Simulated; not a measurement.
`CC(Cl)CCl` + `O[SiH](F)[AlH2]` → `O[Si](F)([AlH2])CCl` + `CCCl`  (formal exchange of groups at a C–C bond)

Computed with an electronic-structure code on PBE0-D4/def2-TZVP structures; ΔE is electronic, products minus reactants. CBS: MP2 limit from def2 TZ/QZ plus the TZ coupled-cluster correction, frozen cores. DFT in def2-TZVPP. One conformer a species, not always the lowest. Close contacts that the SMILES don't draw, and that count in the energies: Cl···Al 2.57 Å in `O[Si](F)([AlH2])CCl`.

```tsv
level	ΔE (kcal/mol)
r2SCAN-D4	-13.0
CCSD(T)/def2-TZVPP	-10.4
```

Problem. What does CCSD(T)/CBS give? (Estimate.)

Solution. The program gave: -11.0 kcal/mol. The listed levels differ from it by -2.0, 0.6 kcal/mol.

Largest T1 diagnostic among the species: 0.012.

Leaving LDA and LC-ωPBE aside and taking each functional with its dispersion term where it has one, the values, not all of them listed here, spread over 2.5 kcal/mol, from PBE-D4 to B2PLYP. In def2-TZVPP, CCSD(T) changes the Hartree–Fock value by −2.6 kcal/mol (the triples alone add −0.5 kcal/mol) and MP2 changes it by −2.3 kcal/mol.

CCSD(T)/CBS has its own doubt, a few kJ/mol and more with outer-core shells, so smaller differences from it don't rank the levels.

Wall times of runs on species here (8 to 11 atoms): PBE-D4/def2-TZVPP single point (4 runs), 1.9 to 4.1 s each; PBE0-D4/def2-TZVP vibrational analysis (4 runs), 66 s to 4.8 min each. They ran on 2 to 4 threads of various Arm Neoverse and Intel Xeon processors (where recorded). Some hosts were shared, so the times are rough. The program was a development build.
